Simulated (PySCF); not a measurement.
Species: `C[SiH2][SiH2][SiH2]Cl`. The columns A, B, C and D hold Mulliken, IAO, Hirshfeld and ESP-fitted charges (e) of one PBE0/pcSseg-1 density (PySCF), in a shuffled order. Coordinates in Å (GFN2-xTB); the density's dipole moment is (-0.41, 0.71, -1.26) D.

```csv
atom,x,y,z,A,B,C,D
C1,-1.823,0.660,0.714,-0.444,-0.212,-0.704,-0.627
Si2,-1.403,-0.768,-0.467,+0.412,+0.261,+0.492,+0.363
Si3,0.812,-0.564,-1.152,+0.027,+0.144,+0.110,-0.059
Si4,2.256,0.432,0.367,+0.337,+0.260,+0.525,+0.426
Cl5,1.837,-0.297,2.227,-0.218,-0.130,-0.329,-0.335
H6,-1.181,0.642,1.590,+0.103,+0.034,+0.160,+0.159
H7,-2.850,0.601,1.061,+0.127,+0.046,+0.161,+0.148
H8,-1.695,1.627,0.233,+0.108,+0.041,+0.153,+0.141
H9,-1.663,-2.030,0.240,-0.108,-0.075,-0.102,-0.046
H10,-2.358,-0.730,-1.585,-0.114,-0.075,-0.102,-0.049
H11,1.354,-1.880,-1.533,-0.055,-0.072,-0.076,-0.011
H12,0.924,0.218,-2.396,-0.047,-0.075,-0.082,-0.021
H13,2.097,1.883,0.491,-0.071,-0.076,-0.108,-0.048
H14,3.692,0.205,0.190,-0.057,-0.069,-0.098,-0.039
```

Q: Which column most likely holds the ESP-fitted charges?

A: A. Σ q r misses the density's dipole by 0.06 D (A), 0.78 D (B), 1.55 D (C), 1.65 D (D). Charges fitted to the outside potential are the only set here that is tied to the molecule's multipoles.

Q: And the Hirshfeld charges?

A: B. The mean sizes are 0.112 e (B), 0.159 e (A), 0.177 e (D), 0.229 e (C), and Hirshfeld charges are commonly the smallest of these schemes.

As computed, A = ESP-fitted, B = Hirshfeld, C = IAO, D = Mulliken. Hydrogens on carbon: ESP-fitted +0.10 to +0.13, Hirshfeld +0.03 to +0.05, IAO +0.15 to +0.16, Mulliken +0.14 to +0.16 e.

The IAO scheme projects the occupied orbitals on a minimal set of polarised atomic orbitals and counts the electrons in each atom's part of it. The Hirshfeld scheme divides the density at each point in proportion to the densities of the neutral, spherically averaged free atoms.

Isolated species at its GFN2-xTB geometry (one conformer only).

The values belong to the conformer `[CH3:1][SiH2:2][SiH2:3][SiH2:4][Cl:5]`: C1–Si2–Si3–Si4 30°, Si2–Si3–Si4–Cl5 42°.

Timing: the PBE0/pcSseg-1 NMR shielding run behind this (14 atoms in its input) took 45 s of wall time on one thread of Arm Neoverse N1, with a peak memory of 0.73 GiB. The host was shared with other jobs, which can slow a run.
